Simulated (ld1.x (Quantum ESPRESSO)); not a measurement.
# u(r) = r·R(r): atom against pseudo-atom (actinium (Ac))

Columns: radius, all-electron u(r) and pseudo u(r) of the 7s shell (level -3.94 eV) of actinium in the configuration [Xe] 4f14 5d10 6s2 6p6 6d1 7s2 7p0; PBE, scalar-relativistic, PAW scheme, ld1.x (Quantum ESPRESSO) 7.5.

```json
{"r (bohr)": "0.170", "all-electron": "0.0019", "pseudo": "-0.2042"}
{"r (bohr)": "0.340", "all-electron": "-0.0551", "pseudo": "-0.3868"}
{"r (bohr)": "0.510", "all-electron": "0.1564", "pseudo": "-0.5292"}
{"r (bohr)": "0.680", "all-electron": "0.1262", "pseudo": "-0.6186"}
{"r (bohr)": "0.850", "all-electron": "-0.0390", "pseudo": "-0.6494"}
{"r (bohr)": "1.020", "all-electron": "-0.1882", "pseudo": "-0.6233"}
{"r (bohr)": "1.190", "all-electron": "-0.2632", "pseudo": "-0.5490"}
{"r (bohr)": "1.360", "all-electron": "-0.2635", "pseudo": "-0.4390"}
{"r (bohr)": "1.530", "all-electron": "-0.2091", "pseudo": "-0.3084"}
{"r (bohr)": "1.700", "all-electron": "-0.1217", "pseudo": "-0.1713"}
{"r (bohr)": "1.870", "all-electron": "-0.0192", "pseudo": "-0.0390"}
{"r (bohr)": "2.040", "all-electron": "0.0854", "pseudo": "0.0809"}
{"r (bohr)": "2.210", "all-electron": "0.1840", "pseudo": "0.1851"}
{"r (bohr)": "2.380", "all-electron": "0.2720", "pseudo": "0.2735"}
{"r (bohr)": "2.550", "all-electron": "0.3473", "pseudo": "0.3478"}
{"r (bohr)": "2.720", "all-electron": "0.4094", "pseudo": "0.4094"}
{"r (bohr)": "2.890", "all-electron": "0.4588", "pseudo": "0.4588"}
{"r (bohr)": "3.060", "all-electron": "0.4965", "pseudo": "0.4965"}
{"r (bohr)": "3.230", "all-electron": "0.5239", "pseudo": "0.5239"}
{"r (bohr)": "3.400", "all-electron": "0.5422", "pseudo": "0.5422"}
{"r (bohr)": "3.570", "all-electron": "0.5525", "pseudo": "0.5525"}
{"r (bohr)": "3.740", "all-electron": "0.5561", "pseudo": "0.5561"}
{"r (bohr)": "3.910", "all-electron": "0.5540", "pseudo": "0.5540"}
{"r (bohr)": "4.080", "all-electron": "0.5471", "pseudo": "0.5471"}
{"r (bohr)": "4.250", "all-electron": "0.5362", "pseudo": "0.5362"}
{"r (bohr)": "4.420", "all-electron": "0.5221", "pseudo": "0.5221"}
```

**Question.** How many radial nodes do the two functions have?

**Answer.** The all-electron 7s function has n − l − 1 = 6 (the table is too coarse to show those close to the nucleus); the pseudo-wave has 1, since 1 lower shell of the same l stays in the valence.

**Question.** At about which radius was the pseudo-wave matched?

**Answer.** 2.75 bohr, where the columns begin to agree (steps of 0.17 bohr).

**Question.** Is the pseudo-wave norm-conserving?

**Answer.** No, it belongs to a PAW set: the norm inside the radius is not constrained, and the difference is carried by the augmentation charge.

The calculation behind this took 4.3 s (wall time) on one thread (processor not recorded).
